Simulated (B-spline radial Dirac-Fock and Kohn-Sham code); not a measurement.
# Elastic scattering of 8.22 keV electrons by the Fm atom

Model: relativistic (Dirac) partial waves in the static field of the Dirac-Fock atom with Furness-McCarthy exchange, without polarisation or absorption potentials. Program: a radial finite-basis atomic code.

Input of the calculation (task.json; shells as n, l, electrons):

```json
{"items": [{
  "Z": 100,
  "q": 0,
  "cfg": [[1, 0, 2], [2, 0, 2], [2, 1, 6], [3, 0, 2], [3, 1, 6], [3, 2, 10], [4, 0, 2], [4, 1, 6], [4, 2, 10], [4, 3, 14], [5, 0, 2], [5, 1, 6], [5, 2, 10], [5, 3, 12], [6, 0, 2], [6, 1, 6], [7, 0, 2]],
  "A": 257,
  "rrms": 5.8852,
  "do": "elastic",
  "energies": [[8220.0, 0]],
  "theta": [0, 10, 20, 30, 40, 50, 60, 70, 80, 90, 100, 110, 120, 130, 140, 150, 160, 170, 180]
}]}
```

Run with: `python xray2_run.py task.json out`

```
θ (°)  dσ/dΩ (a₀²/sr)  Sherman function
    0             497             0.000
   10            4.52            -0.001
   20           0.653            -0.004
   30           0.201             0.030
   40          0.0882             0.039
   50          0.0481            -0.048
   60          0.0326            -0.144
   70          0.0259            -0.103
   80          0.0210             0.056
   90          0.0158             0.249
  100          0.0104             0.398
  110         0.00660             0.312
  120         0.00612            -0.186
  130         0.00984            -0.420
  140          0.0173            -0.345
  150          0.0270            -0.233
  160          0.0366            -0.141
  170          0.0436            -0.066
  180          0.0461             0.000
```

The total elastic cross section is 4.37 a₀², the first transport cross section 0.282 a₀² and the second, weighted with (3/2) sin²θ, 0.390 a₀². The mean deflection is ⟨1 − cos θ⟩ = 0.0645, and 2.1 % of the collisions scatter beyond 90°.

On this grid of angles the cross section has a minimum near 120°.
